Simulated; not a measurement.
Reactions of C$_{2}$H$_{8}$SiTe, SMILES `CC[SiH2][TeH]`.

Isolated molecules relaxed with PBE0-D4/def2-TZVP; ΔE leaves out vibrations. CCSD(T)/CBS adds triple-zeta CCSD(T) − MP2 to the extrapolated MP2 energy (def2 sets, frozen cores). This one scheme is used for every species. DFT in def2-TZVPP. B3LYP here is the variant with VWN-RPA as its local correlation; programs differ in this. def2 core potentials past Kr. For Se, Te outer-core shells are correlated without core-valence functions, which leaves a few kJ/mol of doubt a bond. Scalar relativity is left out up to krypton. Each species was taken in one conformer, which may not be the lowest.

| reaction | CCSD(T)/CBS(def2) (eV) |
| --- | --- |
| `CC[SiH2][TeH]` + H₂Se → `CC[SiH2][SeH]` + H₂Te | 0.00 |
| `CC[SiH2][TeH]` + `N[SiH](O)O` → `N[Si](O)(O)[TeH]` + `CC[SiH3]` | 0.02 |
| `CC[SiH2][TeH]` + CH₃SH → `CC[SiH2]SC` + H₂Te | ? |
| `CC[SiH2][TeH]` + `COC=S` → `COC(=S)[TeH]` + `CC[SiH3]` | 0.94 |
| `CC[SiH2][TeH]` + `C[SiH3]` → `CC[SiH2]C` + `[SiH3][TeH]` | 0.09 |
| `CC[SiH2][TeH]` + `Sc1ccccc1` → `CCSc1ccccc1` + `[SiH3][TeH]` | ? |
| `CC[SiH2][TeH]` + NH₃ → `CC[SiH2]N` + H₂Te | 0.25 |

Problem. Fill in the missing values. (An estimate is asked.)

Solution. Computed: `CC[SiH2][TeH]` + CH₃SH → `CC[SiH2]SC` + H₂Te: +0.07 eV; `CC[SiH2][TeH]` + `Sc1ccccc1` → `CCSc1ccccc1` + `[SiH3][TeH]`: +0.38 eV.

Largest T1 diagnostic: 0.017, for `COC=S`.

Wall-clock times of runs on species here: PBE0-D4/def2-TZVP vibrational analysis (13 runs), 1.5 s to 3.4 min each. They ran on 2 to 4 threads of various AMD EPYC, Arm Neoverse and Intel Xeon processors (where recorded), plus one NVIDIA H100 GPU for one of the runs. Some shared hosts and GPUs; development build.
